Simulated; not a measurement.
Consider the formal exchange of groups at the Si–C bond: `OC[SiH2]S` + `[CH3][GaH2]` → `[CH3][GaH][SiH2]S` + CH₃OH.

Calculated with an electronic-structure code (gas phase, PBE0-D4/def2-TZVP geometries, no zero-point term in ΔE). CCSD(T)/CBS adds triple-zeta CCSD(T) − MP2 to the extrapolated MP2 energy (def2 sets, frozen cores). This one scheme is used for every species. DFT in def2-TZVPP. For Ga outer-core shells are correlated without core-valence functions, which leaves a few kJ/mol of doubt a bond. Scalar relativity is left out up to krypton. Each species was taken in one conformer, which may not be the lowest. Close contacts that the SMILES don't draw, and that count in the energies: S···Ga 2.84 Å in `[CH3][GaH][SiH2]S`.

`OC[SiH2]S`:

Cartesian coordinates in Å:
```
O 0.174 0.107 1.591
C 0.530 0.721 0.361
Si 0.078 -0.484 -1.017
S -2.006 -0.933 -0.923
H 0.350 0.719 2.309
H -0.009 1.664 0.203
H 1.607 0.940 0.312
H 0.912 -1.706 -0.893
H 0.312 0.146 -2.342
H -1.947 -1.175 0.400
```

`[CH3][GaH2]`:

Z-matrix (Å, degrees):
```
C
Ga 1 1.966
H 1 1.092 2 111.3
H 1 1.096 2 108.8 3 117.6
H 1 1.090 2 112.4 3 -123.0
H 2 1.574 1 121.1 3 142.3
H 2 1.575 1 120.1 3 -38.7
```

`[CH3][GaH][SiH2]S`:

Cartesian coordinates in Å:
```
C 1.348 0.247 -1.541
Ga 0.623 0.565 0.261
Si -0.732 -1.082 1.279
S -2.195 0.189 0.195
H 1.174 1.111 -2.185
H 0.904 -0.636 -2.002
H 2.427 0.090 -1.472
H 0.703 1.941 1.016
H -1.152 -1.185 2.703
H -0.913 -2.407 0.628
H -2.187 1.167 1.117
```

CH₃OH:

Z-matrix (Å, degrees):
```
C
O 1 1.409
H 1 1.097 2 112.4
H 1 1.090 2 107.0 3 -118.5
H 1 1.097 2 112.4 3 123.0
H 2 0.959 1 108.5 3 -61.6
```

CCSD(T)/CBS gives -29.0 kJ/mol.

(1) Another level gave -21.6 kJ/mol. Which?
A. r2SCAN-D4/def2-TZVPP
B. SCS-MP2/def2-TZVPP
C. MP2/def2-TZVPP
D. PBE/def2-TZVPP

Largest T1 diagnostic among the species: 0.013.

## Answers

(1) B. SCS-MP2/def2-TZVPP -21.6, r2SCAN-D4 -33.9, MP2/def2-TZVPP -26.2, PBE -39.6 kJ/mol.

In def2-TZVPP, CCSD(T) changes the Hartree–Fock value by −24.9 kJ/mol (the triples alone add −4.5 kJ/mol) and MP2 changes it by −23.1 kJ/mol. From PBE to PBE0 (25 % exact exchange), in def2-TZVPP and without D4, ΔE moves by +6.1 kJ/mol.

CCSD(T)/CBS has its own doubt, a few kJ/mol and more with outer-core shells, so smaller differences from it don't rank the levels.

Wall times of runs on species here (6 to 11 atoms): PBE0-D4/def2-TZVPP single point (4 runs), 1.2 to 3.3 s each; r2SCAN-D4/def2-TZVPP single point (4 runs), 2.6 to 4.8 s each; PBE0-D4/def2-TZVP relaxation (4 runs), 6 to 48 s each; CCSD(T)/def2-TZVPP single point (4 runs), 6.5 s to 2.3 min each; PBE0-D4/def2-TZVP vibrational analysis (3 runs), 29 to 94 s each. They ran on 2 to 4 threads of Arm Neoverse V2 (where recorded). Some hosts were shared with other jobs. The program was a development build.
